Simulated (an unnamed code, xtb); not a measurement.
One start relaxed at several levels (xtb for GFN2-xTB, else the unnamed code in def2-TZVP; the unnamed code runs restricted): C5H7N (intended: SMILES CC1=CCN=C1), every atom displaced at random, sigma 0.30 A.

```xyz
13

C     -0.1022     1.6358    -1.7572
C      0.3813     0.4099    -0.6849
C      0.8805    -1.2623     0.1974
C      0.1548    -1.2057     1.5748
N     -1.0408    -0.3327     1.2544
C     -0.7259     0.5486     0.9651
H     -1.1240     0.4370    -2.4492
H     -0.6102     2.0403    -0.6054
H      0.8775     1.1816    -1.6434
H      1.4287    -0.9289    -0.9910
H      1.6368    -1.1452     2.1228
H     -0.0955    -2.4121     0.7951
H     -1.6608     1.0337     1.2213
```
Charge 0, spin multiplicity 1.

Bonds are judged by distance (1.2 times the sum of covalent radii, 1.32 for bridging hydrogen, 1.5 where pieces are held stiffly; atoms across a flat four-ring of two O, N, S or halogen bridges, and doubly bridged s-block atoms, are not joined).

```csv
level,first stationary point,lowering from it (kcal/mol),final structure,point group,C–C bonds (Å),C–N bonds (Å),C–H bonds (Å),lowest mode (cm⁻¹),"rough cost (core-s, shared machine)"
GFN2-xTB,minimum,0.0,same bonds,Cs,1.344 to 1.494,1.278 to 1.438,1.073 to 1.093,97,-
B3LYP (VWN5)-D3(BJ),minimum,0.0,same bonds,Cs,1.344 to 1.496,1.283 to 1.461,1.081 to 1.096,140,700
```
